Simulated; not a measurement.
Reactions of `B[CH2][GeH2][F]`.

Calculated with an electronic-structure code (gas phase, PBE0-D4/def2-TZVP geometries, no zero-point term in ΔE). CCSD(T)/CBS adds triple-zeta CCSD(T) − MP2 to the extrapolated MP2 energy (def2 sets, frozen cores). This one scheme is used for every species. Functionals use def2-TZVPP. For Ge outer-core shells are correlated without core-valence functions, which leaves a few kJ/mol of doubt a bond. Scalar relativity is left out up to krypton. One conformer a species, not always the lowest.

| reaction | CCSD(T)/CBS(def2) (eV) |
| --- | --- |
| `B[CH2][GeH2][F]` + `[OH][GeH3]` → `[F][GeH2][O][GeH3]` + `BC` | -0.45 |
| `B[CH2][GeH2][F]` + `OC(F)(F)F` → `[F][GeH2][O]C(F)(F)F` + `BC` | -0.29 |
| `B[CH2][GeH2][F]` + `O[Si](O)(Cl)[SiH2]Cl` → `B[CH2][GeH3]` + `O[Si](O)(Cl)[SiH](F)Cl` | ? |
| `B[CH2][GeH2][F]` + `[Cl][GeH2][Cl]` → `[F][GeH2][Cl]` + `B[CH2][GeH2][Cl]` | ? |
| `B[CH2][GeH2][F]` + `[NH2][GeH3]` → `BC[NH][GeH3]` + `[F][GeH3]` | 1.13 |
| `B[CH2][GeH2][F]` + GeH₄ → `[F][GeH2][GeH3]` + `BC` | -0.14 |
| `B[CH2][GeH2][F]` + `C=CCN[SiH3]` → `BN([SiH3])CC=C` + `[CH3][GeH2][F]` | -1.35 |
| `B[CH2][GeH2][F]` + `BC(C)[SiH2]S` → `[F][GeH2][SiH2]S` + `BCC(B)C` | 0.48 |
| `B[CH2][GeH2][F]` + `C[SiH](F)P` → `BP[SiH](C)F` + `[CH3][GeH2][F]` | ? |

(1) Fill in the missing values. (Best estimate.)

Largest T1 diagnostic: 0.015, for `BP[SiH](C)F`.

Results:

(1) The program gave: `B[CH2][GeH2][F]` + `O[Si](O)(Cl)[SiH2]Cl` → `B[CH2][GeH3]` + `O[Si](O)(Cl)[SiH](F)Cl`: -0.77 eV; `B[CH2][GeH2][F]` + `[Cl][GeH2][Cl]` → `[F][GeH2][Cl]` + `B[CH2][GeH2][Cl]`: -0.04 eV; `B[CH2][GeH2][F]` + `C[SiH](F)P` → `BP[SiH](C)F` + `[CH3][GeH2][F]`: -0.29 eV.

Wall times of runs on species here (5 to 16 atoms): PBE0-D4/def2-TZVPP single point (25 runs), 0.4 to 9 s each on 2 to 4 threads, plus one NVIDIA H100 GPU for 2 of the runs; PBE0-D4/def2-TZVP vibrational analysis (18 runs), 11 s to 11 min each on 2 to 4 threads. They ran on various AMD EPYC, Arm Neoverse and Intel Xeon processors (where recorded). Some hosts and some GPUs were shared, and the program was a development build.
